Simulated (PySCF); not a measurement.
## The 42-electron isoelectronic series, spin-free X2C

Calculated with PySCF 2.14 from differences of total energies of unrestricted determinants, without spin-orbit coupling. Each ion has its own even-tempered basis scaled to its charge (18s14p8d4f3g for the first); frozen: [Ar] 3d10. Ionisation energies in eV.

```tsv
ion	configuration	UHF	LDA	PBE	PBE0	r2SCAN	MP2 (outer shells)	NIST (with spin-orbit, Breit and QED)
No(60+)	[Kr] 4d6 (5D)	3991.6	3995.5	3995.7	3995.3	3994.4	3991.9	3962 ± 10 (t)
Rf(62+)	[Kr] 4d6 (5D)	4235.9	4239.9	4240.1	4239.7	4238.7	4236.3	4203 ± 15 (t)
Db(63+)	[Kr] 4d6 (5D)	4361.4	4365.3	4365.5	4365.1	4364.2	4361.7	4326 ± 19 (t)
Sg(64+)	[Kr] 4d6 (5D)	4487.6	4491.6	4491.9	4491.4	4490.5	4488.0	4450 ± 24 (t)
Bh(65+)	[Kr] 4d6 (5D)	4615.7	4619.6	4619.9	4619.5	4618.5	4616.0	4580 ± 30 (t)
Hs(66+)	[Kr] 4d6 (5D)	4746.5	4750.5	4750.8	4750.3	4749.4	4746.9	4700 ± 40 (t)
Mt(67+)	[Kr] 4d6 (5D)	4878.4	4882.4	4882.7	4882.2	4881.2	4878.7	4830 ± 40 (t)
```

(1) Interpolate the row of Lr(61+).

Each ion has its own basis, which adds noise of up to about 0.1 % along the series.

NIST values marked (s) are semi-empirical, (t) theoretical. Open shells are high-spin determinants of the terms that Hund's rules give; for the heavier ions, far from LS coupling, these are not the ground levels.

Spin-orbit coupling of the open shells is absent from the calculated values and included in NIST's; it grows fast with Z.

## Answers

(1) configuration [Kr] 4d6 (5D); UHF 4113.4; LDA 4117.3; PBE 4117.5; PBE0 4117.1; r2SCAN 4116.2; MP2 (outer shells) 4113.7; NIST (with spin-orbit, Breit and QED) 4082 ± 12 (t).
